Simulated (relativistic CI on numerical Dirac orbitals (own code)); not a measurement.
**Energy levels of Ir**

Calculated at this level of theory: Dirac-Coulomb-Breit CI, separate exchange-only KLI orbitals for each configuration, model QED (radiative potential, 1s self-energy scaled to tabulated hydrogen-like ionisation energies), valence Slater integrals scaled by 0.85, configuration energies shifted to the measured levels that pair with them (semi-empirical) (own radial code, finite nucleus).

CI space (outside the closed core [Xe] 4f14): 5d7.6s2, 5d8.6s, 5d7.6s.6p, 5d9, 5d6.6s2.6p, 5d8.6p, 5d7.6s.6d, 5d7.6p2, 5d8.6d, 5d8.7s, 5d8.7p, 5d7.6s.7s, 5d5.6s2.6p2, 5d7.6s.7p, 5d7.6s.8s, 5d7.6s.8p, 5d7.6s.5f, 5d7.6s.7d, 5d7.6s.6f, 5d7.6s.8d, 5d7.6s.5g, 5d7.6d2, 5d7.6s.6g, 5d6.6s2.8s, 5d6.6s2.8p, 5d6.6s2.5f, 5d6.6s2.7d, 5d6.6s2.6f, 5d6.6s2.8d, 5d6.6s2.5g. Levels of other configurations are missing.

The lowest level is 5d7.6s2 4F_9/2, with 81 % of that term; Hund's rules for 5d7.6s2 give 4F with J = 9/2, in agreement.

```
No.  Configuration  Term     J  E (cm⁻¹)   %  Next component (%)  Lifetime (s)
  1        5d7.6s2    4F   9/2       0.0  81               13 2G              
  2         5d8.6s    4F   9/2    2782.7  95                2 2G              
  3        5d7.6s2    2P   3/2    4328.4  32               16 2D              
  4        5d7.6s2    2D   5/2    5569.0  24               24 4F      8.35e+01
  5        5d7.6s2    4F   7/2    6180.7  44        38 5d8.6s 4F      2.27e-01
  6        5d7.6s2    4F   7/2    6708.1  48        41 5d8.6s 4F      1.97e-01
  7         5d8.6s    4F   5/2    9799.6  47       31 5d7.6s2 4F              
  8         5d8.6s    4F   3/2   10396.3  22       18 5d7.6s2 4P              
  9        5d7.6s2    4F   3/2   11543.1  48        31 5d8.6s 4F      8.20e-01
 10         5d8.6s    4F   5/2   11915.5  38       24 5d7.6s2 4F              
 11        5d7.6s2    2P   1/2   12627.8  50        26 5d8.6s 2P      1.51e-01
 12         5d8.6s    2F   7/2   13139.7  68               19 4F      1.27e-01
 13        5d7.6s2    2G   9/2   13366.8  55               19 2H      8.44e-02
 14        5d7.6s2    4P   5/2   14000.2  69        14 5d8.6s 4P      2.14e-01
 15         5d8.6s    4P   5/2   16523.9  52           13 5d9 2D      1.41e-01
 16         5d8.6s    4P   3/2   16963.6  37               26 4F      1.36e-01
 17        5d7.6s2    2G   7/2   17092.1  62        27 5d8.6s 2G      2.11e-01
 18         5d8.6s    4P   1/2   18012.9  89                7 2S      7.74e-01
 19         5d8.6s    2F   5/2   18875.7  51           21 5d9 2D      1.78e-01
 20         5d8.6s    4P   3/2   18913.3  55       17 5d7.6s2 4P      1.25e-01
 21        5d7.6s2    2H  11/2   19272.3  96        3 5d7.6p2 2H      8.15e-01
 22        5d7.6s2    4P   1/2   20910.0  72        16 5d8.6s 2P      8.56e-02
 23        5d7.6s2    4P   3/2   21561.1  34        17 5d8.6s 2D              
 24     5d7.6s.6p‡   6D°   9/2   22119.4  57              25 6F°              
 25           5d9‡    2D   5/2   23369.5  41       37 5d7.6s2 2D      6.45e-02
 26         5d8.6s    2G   9/2   23623.2  55       40 5d7.6s2 2H      1.18e-01
 27     5d7.6s.6p‡   6F°  11/2   23884.8  71              17 6G°              
 28     5d7.6s.6p‡   6D°   7/2   26185.1  43              35 6F°      9.99e-07
 29         5d8.6s    2D   5/2   26890.3  34       29 5d7.6s2 2D              
 30         5d8.6s    2G   7/2   26953.7  67       24 5d7.6s2 2G              
 31        5d7.6s2    2D   3/2   27163.6  51           20 5d9 2D              
 32     5d7.6s.6p‡   6G°  13/2   27554.4  90               9 4H°              
 33        5d7.6s2    2H   9/2   27576.4  37        31 5d8.6s 2G              
 34     5d7.6s.6p‡   6F°   9/2   28030.5  30              27 6G°      5.39e-07
 35           5d9‡    2D   3/2   28060.8  39        22 5d8.6s 2D              
 36     5d7.6s.6p‡   4P°   3/2   29026.3  25       11 5d8.6p 4P°      1.58e-07
 37     5d7.6s.6p‡   6F°   5/2   29117.5  30              22 6D°      5.08e-07
 38     5d7.6s.6p‡   6G°  11/2   29636.1  44              25 4G°      1.18e-07
 39        5d8.6p‡   4D°   7/2   30106.4  24    21 5d7.6s.6p 4D°      3.92e-08
 40     5d7.6s.6p‡   6F°   5/2   30588.0  26              14 4P°      1.66e-07
 41        5d8.6p‡   4D°   7/2   31027.1  29    20 5d7.6s.6p 6G°      3.31e-08
 42     5d7.6s.6p‡   6G°   9/2   31516.1  22              17 4F°      3.62e-08
 43     5d7.6s.6p‡   6F°   1/2   31637.9  30              20 4P°      6.23e-07
 44     5d7.6s.6p‡   6F°   3/2   31845.9  54               9 4D°      1.25e-07
 45     5d7.6s.6p‡   6D°   5/2   32023.5  32              21 4D°      2.44e-07
 46        5d7.6s2    2F   5/2   32509.9  49        23 5d8.6s 2F              
 47     5d7.6s.6p‡   4D°   7/2   33234.2  34              23 6G°      3.77e-08
 48     5d7.6s.6p‡   6G°   5/2   33234.2  49              13 6S°      1.05e-07
 49     5d7.6s.6p‡   6G°   3/2   33608.3  54              19 4F°      2.52e-07
 50     5d7.6s.6p‡   4F°   9/2   33635.1  25       23 5d8.6p 4F°      1.59e-08
 51     5d7.6s.6p‡   6F°   1/2   33661.3  39              14 4P°      4.61e-08
 52     5d7.6s.6p‡   4F°   7/2   34035.3  22              16 6D°      3.38e-08
 53        5d7.6s2    2F   7/2   34049.5  83         6 5d8.6s 2F              
 54     5d7.6s.6p‡   6D°   3/2   34398.1  59              15 4D°      2.43e-07
 55        5d8.6p‡   2G°   9/2   34564.9  27              20 4G°      1.75e-08
 56     5d7.6s.6p‡   6S°   5/2   34675.4  36       11 5d8.6p 4D°      4.49e-08
 57     5d7.6s.6p‡   4G°  11/2   35107.1  34       32 5d8.6p 4G°      1.39e-08
 58     5d7.6s.6p‡   6D°   1/2   35342.7  31       20 5d8.6p 2P°      2.47e-08
 59     5d7.6s.6p‡   6D°   5/2   35414.2  20              11 6F°      5.61e-08
 60         5d8.6s    2P   1/2   35598.6  42       36 5d7.6s2 2P              
 61     5d7.6s.6p‡   4F°   7/2   35634.6  21              14 4D°      1.99e-08
 62        5d8.6p‡   4D°   5/2   35737.0  25    12 5d7.6s.6p 4D°      2.23e-08
 63        5d8.6p‡   2F°   7/2   36154.8  18              14 4F°      1.52e-08
 64     5d7.6s.6p‡   4D°   3/2   36558.6  21              15 6G°      4.43e-08
 65        5d8.6p‡   2G°   9/2   36923.7  26    15 5d7.6s.6p 4F°      1.43e-08
 66     5d7.6s.6p‡   6D°   1/2   37091.8  35              18 4D°      5.62e-08
 67     5d7.6s.6p‡   4F°   9/2   37430.9  31              18 4G°      2.68e-08
 68        5d8.6p‡   4G°  11/2   37683.3  46    35 5d7.6s.6p 4G°      8.03e-09
 69         5d8.6s    2P   3/2   37896.8  30       29 5d7.6s2 2P              
 70     5d7.6s.6p‡   4F°   5/2   37908.9  28              19 4D°      1.42e-08
```

Energies count from the lowest computed level; ° marks odd parity; lifetimes are radiative, by E1, M1, E2 decay to levels of this space only; some are left blank where a channel outside the calculation adds to the decay or the decay crosses a small, uncertain gap. ‡ marks configurations that were not tied to measured data.

The mean weight of the leading LS term, summed over parents, in these 70 levels is 44 %, and that of the leading jj configuration (from the same eigenvectors) 41 %.

Configurations whose levels could be paired with our table of measured levels were shifted onto them, all but the ground configuration, by the median error of their levels; single terms can still be off by 1,000 to 2,000 cm⁻¹ or more, and rates follow the energies as ν³ (E1, M1) or ν⁵ (E2). The others borrow a shift and can be off by several thousand cm⁻¹ or more. The fine structure of a lone outer electron comes out too small, for d and f at times inverted, and misplaced configurations move strength between like terms. 7 of the 40 excited levels that our extract of the measured tables holds in this range could be paired (the sources list more); they are missed by 631 cm⁻¹ on average and 1332 at most, after the shifts were fitted to these levels, and levels without a partner can miss by more. Some levels of the ground configuration have no partner and can miss by 10 % or more.

LS names give the leading component of a level, which can be under half, so a name can repeat, a term be missing and a line seem to break the LS rules.

Run time: the run behind this took 22 s of wall time on one thread (processor not recorded).
